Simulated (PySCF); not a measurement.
## Worked example: oscillator strength and radiative lifetime

Al2(mu-NH2)2(H)4 (Al2H8N2), SMILES [NH2][AlH2].[NH2][AlH2] (of the two monomers; the molecule is their bridged dimer), neutral, multiplicity 1.

Geometry optimised at B3LYP-D3(BJ)/def2-SVP. The isomer is the one that the SMILES or the coordinates give; other isomers of the formula were not compared.

PySCF with TDA-ωB97X/def2-SVPD puts the first singlet state with f over 0.02 at 7.63 eV (vertical), with the transition dipole (-1.223, 0.000, 0.000) in atomic units.

Q: Find the oscillator strength, the wavelength and the radiative lifetime that this transition would have in vacuum if emission retraced absorption.

A: 
|μ|² = 1.4957 au, so |μ| = 3.11 D. ΔE = 7.63/27.211 = 0.2804 hartree. f = (2/3) ΔE |μ|² = 0.280 (the program prints 0.279).
λ = 1239.84/7.63 = 162 nm; ν = 61540 cm⁻¹.
Einstein's coefficient A = 0.6670 ν² f s⁻¹ (ν in cm⁻¹) = 7.1e8 s⁻¹, so τ = 1/A = 1.4 ns. This state is S5; the lower singlets have f = 0.000, 0.000, 0.000, 0.000. The figure is the radiative limit of this one transition; relaxation, internal conversion, crossing to triplets and a medium change what is measured.
